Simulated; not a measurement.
Reactions of CH₈AlClSi₂, SMILES `C[SiH](Cl)[SiH2][AlH2]`.

Isolated molecules relaxed with PBE0-D4/def2-TZVP; ΔE leaves out vibrations. CCSD(T)/CBS is the MP2 limit (def2-TZVPP, def2-QZVPP) plus CCSD(T) − MP2 in def2-TZVPP, frozen cores. This one scheme is used for every species. DFT in def2-TZVPP. def2 core potentials past Kr. For Br, Ga, Sn outer-core shells are correlated without core-valence functions, which leaves a few kJ/mol of doubt a bond. Scalar relativity is left out up to krypton. One conformer a species, not always the lowest. Close contacts that the SMILES don't draw, and that count in the energies: Al···Cl 2.52 Å in `C[SiH](Cl)[SiH2][AlH2]`; Cl···Al 2.53 Å in `[AlH2][SiH2][SiH2]Cl`; Al···S 2.52 Å in `C[SiH](S)[SiH2][AlH2]`.

| reaction | B2PLYP (eV) | CCSD/CBS(def2) (eV) | PBE0-D4 (eV) | HF/CBS(def2) (eV) |
| --- | --- | --- | --- | --- |
| `C[SiH](Cl)[SiH2][AlH2]` + `[SnH4]` → `C[SiH](Cl)[SnH3]` + `[AlH2][SiH3]` | 0.04 | 0.02 | 0.21 | -0.16 |
| `C[SiH](Cl)[SiH2][AlH2]` + `FC1NCO1` → `CN1COC1F` + `[AlH2][SiH2][SiH2]Cl` | 0.68 | 0.70 | 0.73 | 0.61 |
| `C[SiH](Cl)[SiH2][AlH2]` + `CN1C[SiH2]1` → `C[SiH2][SiH](C)Cl` + `[AlH2][N]1C[SiH2]1` | -1.61 | -1.58 | -1.30 | -1.83 |
| `C[SiH](Cl)[SiH2][AlH2]` + `[OH][Ga]([Br])[O][SiH3]` → `C[O][Ga]([Br])[O][SiH3]` + `[AlH2][SiH2][SiH2]Cl` | 1.10 | 1.14 | 1.16 | 0.96 |
| `C[SiH](Cl)[SiH2][AlH2]` + `BC[SiH2]S` → `C[SiH](S)[SiH2][AlH2]` + `BC[SiH2]Cl` | -0.19 | -0.19 | -0.23 | -0.15 |
| `C[SiH](Cl)[SiH2][AlH2]` + PH₃ → `[AlH2][SiH2]P` + `C[SiH2]Cl` | 0.05 | 0.07 | 0.21 | -0.20 |
| `C[SiH](Cl)[SiH2][AlH2]` + H–F → `F[SiH2][AlH2]` + `C[SiH2]Cl` | -1.01 | -0.91 | -0.59 | -1.52 |
| `C[SiH](Cl)[SiH2][AlH2]` + `[OH][AlH][OH]` → `[OH][AlH][AlH2]` + `C[SiH](Cl)[SiH2]O` | 0.98 | 0.97 | 1.07 | 0.64 |
| `C[SiH](Cl)[SiH2][AlH2]` + CH₃OH → `CO[SiH](C)Cl` + `[AlH2][SiH3]` | -0.91 | -0.86 | -0.58 | -1.28 |
| `C[SiH](Cl)[SiH2][AlH2]` + `C=CBr` → `C=C[SiH2][AlH2]` + `C[SiH](Cl)Br` | -1.21 | -1.26 | -1.01 | -1.58 |

Task: Give the CCSD(T)/CBS values in the same order. (Estimate.)

Result: Computed: 0.08, 0.70, -1.52, 1.16, -0.20, 0.13, -0.80, 1.04, -0.78, -1.18 eV.

Largest T1 diagnostic: 0.014, for `[AlH2][SiH2]P`.

Wall times of runs on species here (2 to 14 atoms): PBE0-D4/def2-TZVPP single point (28 runs), 0.15 to 8.5 s each on 2 to 4 threads, plus one NVIDIA H100 GPU for 2 of the runs; PBE0-D4/def2-TZVP vibrational analysis (23 runs), 1.2 s to 4.5 min each on 2 to 4 threads, plus one NVIDIA H100 GPU for one of the runs. They ran on various AMD EPYC, Arm Neoverse and Intel Xeon processors (where recorded). Some hosts and some GPUs were shared, so the times are rough. The program was a development build.
